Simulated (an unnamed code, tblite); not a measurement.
Two members of one family (Series MnX3L3), computed with the unnamed code in the gas phase. The two geometries come from different levels. HOMO and LUMO are taken over both spins. Binding counts from free atoms in the multiplicity of their measured ground term, without zero-point energy. Singlets are spin-restricted. Sets without diffuse functions give affinities that are too small. The spins of the ions were chosen, not always searched. Names give formal oxidation states. A dash marks a value that wasn't run or was left out as unsound. The structures are stationary points that may keep the symmetry of their start. Remarks come from the PBE and PBE0 runs and from stability tests at other levels; not every state was tested. A HOMO above zero means that the electron is unbound at that level and held by the basis, or that self-interaction error raises the level; the energy of removing that electron tells which. HOMO above LUMO (over both spins in singlets and doublets, within one spin in higher multiplets; at PBE or PBE0), or a gap under 0.15 eV within one spin, warns that the state may not be the lowest or that an electron is smeared out.

First: fac-MnBr3(THF)3 (quintet, charge 0, r2SCAN-D4/def2-SVP geometry; reduced ion sextet).

Cartesian coordinates in Å:
```
Mn 0.7143 1.5124 -0.0996
Br 2.0340 2.0568 -2.0033
O -0.5593 0.8474 1.4059
C -1.8944 0.3817 1.0671
C -2.6354 0.3815 2.3906
C -2.0635 1.6361 3.0510
C -0.5912 1.5561 2.6910
H -1.7928 -0.6023 0.5888
H -2.3365 1.0955 0.3519
H -3.7268 0.4144 2.2519
H -2.3870 -0.5200 2.9770
H -2.5059 2.5377 2.5968
H -2.2224 1.6755 4.1389
H -0.1089 2.5326 2.5516
H 0.0013 0.9559 3.4000
Br -0.7216 3.5472 -0.1645
O 1.5043 -0.6889 0.0642
C 1.2377 -1.4372 1.2686
C 2.2893 -2.5344 1.2957
C 3.4909 -1.8023 0.6998
C 2.8458 -0.9846 -0.4070
H 0.2003 -1.8077 1.2234
H 1.3418 -0.7599 2.1340
H 2.4652 -2.9202 2.3118
H 1.9901 -3.3805 0.6529
H 3.9307 -1.1235 1.4491
H 4.2794 -2.4710 0.3255
H 3.3564 -0.0338 -0.6112
H 2.7556 -1.5565 -1.3498
Br 2.5417 1.9382 1.5094
O -0.6448 0.4376 -1.5512
C -0.3020 -0.8491 -2.1175
C -1.2314 -1.0115 -3.3080
C -1.2973 0.4233 -3.8272
C -1.3756 1.2254 -2.5379
H -0.4206 -1.6116 -1.3332
H 0.7555 -0.8246 -2.4318
H -0.8435 -1.7340 -4.0429
H -2.2282 -1.3544 -2.9802
H -0.3698 0.6745 -4.3683
H -2.1517 0.6177 -4.4929
H -0.9119 2.2187 -2.5974
H -2.4115 1.3419 -2.1725
```

| level | HOMO (eV) | LUMO (eV) | gap (eV) | vertical EA (eV) | binding per atom (eV) |
| --- | --- | --- | --- | --- | --- |
| LDA (SPW92)/def2-TZVP | -4.81 | -4.55 | 0.27 | 2.16 | 4.71 |
| PBE-D4/def2-SVP | -4.56 | -4.21 | 0.35 | – | 4.25 |
| r2SCAN-D4/def2-TZVP | -5.22 | -4.68 | 0.54 | 2.41 | 4.10 |
| B3LYP-D4/6-31G | -5.96 | -4.13 | 1.83 | – | 3.99 |
| PBE0-D4/def2-SVP | -6.23 | -4.16 | 2.07 | – | 4.16 |

Metal–donor distances: 3 × Br 2.38 to 2.49 Å, 3 × O 2.08 to 2.34 Å. Remarks: spin-contaminated (⟨S²⟩ up to 6.28), HOMO above LUMO (singlet), restricted SCF unstable in HF (singlet), spin-contaminated (⟨S²⟩ up to 2.52) (triplet), HOMO above zero (-1 sextet).

Second: mer-MnCl3(THF)3 (quintet, charge 0, PBE-D4/def2-SVP geometry; reduced ion sextet).

Cartesian coordinates in Å:
```
Mn -0.231 -0.211 0.477
Cl 0.984 0.958 2.002
Cl -1.248 -1.375 -1.208
Cl -1.686 -0.925 2.013
O 1.059 0.517 -0.964
C 0.618 1.085 -2.231
C 1.876 1.712 -2.830
C 2.999 0.854 -2.229
C 2.499 0.640 -0.806
H -0.195 1.805 -2.013
H 0.204 0.254 -2.837
H 1.858 1.702 -3.938
H 1.984 2.767 -2.502
H 3.078 -0.116 -2.764
H 3.991 1.344 -2.257
H 2.853 -0.283 -0.310
H 2.707 1.502 -0.139
O 1.367 -1.914 0.738
C 1.333 -3.089 -0.095
C 0.414 -4.059 0.654
C 0.633 -3.685 2.145
C 1.508 -2.417 2.087
H 2.371 -3.488 -0.189
H 0.956 -2.779 -1.087
H -0.633 -3.860 0.356
H 0.649 -5.118 0.429
H -0.332 -3.461 2.635
H 1.136 -4.491 2.717
H 1.203 -1.605 2.770
H 2.584 -2.652 2.257
O -1.601 1.633 0.029
C -1.592 2.718 1.003
C -3.000 3.306 0.973
C -3.843 2.065 0.655
C -2.973 1.354 -0.375
H -0.789 3.427 0.721
H -1.342 2.290 1.996
H -3.269 3.792 1.932
H -3.100 4.064 0.166
H -3.945 1.425 1.557
H -4.856 2.297 0.271
H -3.103 0.256 -0.406
H -3.124 1.761 -1.401
```

Problem. Estimate the same table for the second.

Solution. 
| level | HOMO (eV) | LUMO (eV) | gap (eV) | vertical EA (eV) | binding per atom (eV) |
| --- | --- | --- | --- | --- | --- |
| LDA (SPW92)/def2-TZVP | -5.25 | -4.20 | 1.05 | 1.59 | 4.75 |
| PBE-D4/def2-SVP | -5.09 | -3.85 | 1.24 | – | 4.29 |
| r2SCAN-D4/def2-TZVP | -5.79 | -4.29 | 1.49 | 1.81 | 4.14 |
| B3LYP-D4/6-31G | -6.82 | -3.66 | 3.15 | – | 4.03 |
| PBE0-D4/def2-SVP | -7.03 | -3.60 | 3.43 | – | 4.20 |

Metal–donor distances: 3 × Cl 2.23 to 2.29 Å, 3 × O 2.07 to 2.35 Å. The relaxed triplet lies at 0.64 eV (LDA (SPW92)/def2-TZVP) to 1.11 eV (B3LYP-D4/def2-TZVP) from the quintet. Remarks: spin-contaminated (⟨S²⟩ up to 6.12), HOMO above LUMO (singlet), restricted SCF unstable in HF (singlet), spin-contaminated (⟨S²⟩ up to 2.45) (triplet), HOMO above zero (-1 sextet).

Run times (inputs of 43 atoms, on AMD EPYC 7R13), for example: PBE-D4/def2-SVP single point in the unnamed code (2 runs), 4.4 to 5.5 s each on one NVIDIA H100 GPU, with 2 threads; B3LYP-D4/6-31G single point in the unnamed code (2 runs), 5.5 to 8 s each on one NVIDIA H100 GPU, with 2 threads; PBE-D4/def2-TZVP single point in the unnamed code (3 runs), 7.5 to 13 s each on one NVIDIA H100 GPU, with 2 threads; B3LYP-D4/def2-TZVP single point in the unnamed code (3 runs), 8.5 to 25 s each on one NVIDIA H100 GPU, with 2 threads; r2SCAN-D4/def2-TZVP single point in the unnamed code (4 runs), 9 to 13 s each on one NVIDIA H100 GPU, with 2 threads; r2SCAN-D4/def2-SVP relaxation in the unnamed code, 94 s on one NVIDIA H100 GPU, with 2 threads. Each time covers all that its run computed. The hosts and some GPUs were shared, and the unnamed code was a development build.
